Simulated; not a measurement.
Errors in the atomisation enthalpy at 298 K

8 molecules with two or more fluorines; the atomisation enthalpy at 298 K in kJ/mol, computed less measured. Shapes, held fixed at every level: PBE0-D4/def2-TZVP. Flexible molecules stand in one conformer, not always the lowest. Thermal terms are harmonic and unscaled (PBE0-D4/def2-TZVP); the spin-orbit lowering of the free atoms is taken from their spectra. Programs: an electronic-structure code. Measured values: CRC Handbook of Chemistry and Physics, NIST-JANAF tables.

Levels: A = HF/def2-SVP; B = wB97M-V/def2-TZVPP; C = wB97X-V/def2-TZVPP.

```tsv
molecule	from tabulated heats	A	B	C
AlClF2 (SMILES [F][Al]([F])[Cl])	1609	-412	-11	-13
BHF2 (SMILES FBF)	1681	-362	+4	-6
SF4 (SMILES FS(F)(F)F)	1358	-887	+21	+10
C2ClF3 (chlorotrifluoroethylene)	2299	-836	+18	+12
C2Br2ClF3 (SMILES FC(F)(Br)C(F)(Cl)Br)	2673	-1088	-40	-38
C2Cl2F4 (dichlorotetrafluoroethane)	2931	-1069	+11	+6
C2Cl4F2 (1,1,1,2-tetrachloro-2,2-difluoroethane)	2568	-976	+69	+58
Si(CH3)F3 (methyltrifluorosilane)	3292	-851	+33	+30
```

Question: Which level does best on this set, which worst, and which err to one side?

Answer: 
```
             level                    kind  mean error  mean absolute error  worst case
       HF/def2-SVP            Hartree–Fock      -810.1                810.1   C2Br2ClF3
wB97M-V/def2-TZVPP  range-separated hybrid       +13.1                 25.9     C2Cl4F2
wB97X-V/def2-TZVPP  range-separated hybrid        +7.4                 21.6     C2Cl4F2
```

On this set wB97X-V/def2-TZVPP has the smallest mean absolute error and HF/def2-SVP the largest. HF/def2-SVP is too low in 8 of 8; wB97M-V/def2-TZVPP is too high in 6 of 8. The heats of AlClF2 (SMILES [F][Al]([F])[Cl]), SF4 (sulfur tetrafluoride), C2ClF3 (chlorotrifluoroethylene) come from older tables and can be uncertain by 10 kJ/mol or more. Heats of the atoms come from ATcT where it has them, that of boron, 570 kJ/mol, from recent work. The levels differ in basis as well as in method. With so many references in doubt the order of the levels isn't settled. The tabulated values of BHF2, C2Br2ClF3, C2Cl2F4, C2Cl4F2, Si(CH3)F3 are in doubt (older tables, estimates, or at odds with other calculations) and kept here. Over the 3 molecules whose values aren't doubted the mean absolute errors are A 711.7; B 16.7; C 11.7. Hartree–Fock lacks correlation and underbinds. Relativity is left out for Br. The set is small.

Timing: 32 timed runs behind this (inputs of 4 to 8 atoms) took 0.4 s to 2.3 min of wall time each (median 4.8 s), on 1 to 4 threads of various AMD EPYC, Arm Neoverse and Intel Xeon processors (where recorded), plus one NVIDIA H100 GPU for 10 of the runs. For example: wB97X-V/def2-TZVPP single point (8 runs), 2 to 15 s each on 2 to 4 threads, plus one NVIDIA H100 GPU for 2 of the runs; wB97M-V/def2-TZVPP single point (8 runs), 2.6 to 20 s each on 2 to 4 threads, plus one NVIDIA H100 GPU for 2 of the runs; PBE0-D4/def2-TZVP vibrational analysis (7 runs), 12 to 76 s each on 2 to 4 threads, plus one NVIDIA H100 GPU for 3 of the runs. The times give a sense of scale, and aren't a controlled comparison. Some hosts and some GPUs were shared, so the times are rough. The program was a development build.
